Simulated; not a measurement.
Question: These are the eigenvalues of the occupied orbitals of an atom or ion with whole-number occupations (hartree). Calculated with a radial shooting solver on a logarithmic mesh with Libxc functionals: Dirac Kohn-Sham, PBE, spin-unpolarised, spherical densities, point nucleus.

1s1/2: -7459.241
2s1/2: -1530.223
2p1/2: -1481.521
2p3/2: -1036.575
3s1/2: -411.3127
3p1/2: -390.0860
3p3/2: -282.0469
3d3/2: -253.1513
3d5/2: -235.3131
4s1/2: -118.5403
4p1/2: -108.6059
4p3/2: -77.64159
4d3/2: -63.53246
4d5/2: -58.68473
4f5/2: -40.19471
4f7/2: -38.76035
5s1/2: -31.34461
5p1/2: -26.97405
5p3/2: -18.00162
5d3/2: -12.02535
5d5/2: -10.78468
6s1/2: -5.98628
6p1/2: -4.39932
5f5/2: -3.69802
5f7/2: -3.42764
6p3/2: -2.45075
6d3/2: -0.71310
7s1/2: -0.57163
6d5/2: -0.55505
7p1/2: -0.24405
7p3/2: -0.09209

Which element is it, and in what charge state? The configuration may be excited. Open shells, if any, are shared by 2j + 1.

Answer: Z = 114, flerovium, charge 0: Fl in [Rn] 5f14 6d10 7s2 7p2. The list shows which subshells hold electrons but not how many an open one holds; the 1s level, -7459.2 hartree, gives Z - s = 122.1 by -(Z - s)^2/2, which with screening and relativity narrows Z to a few neighbours, and the depths of the outer levels then fix element, charge and occupations together.

Run time: the run behind this took 0.25 s of wall time on one thread (processor not recorded).
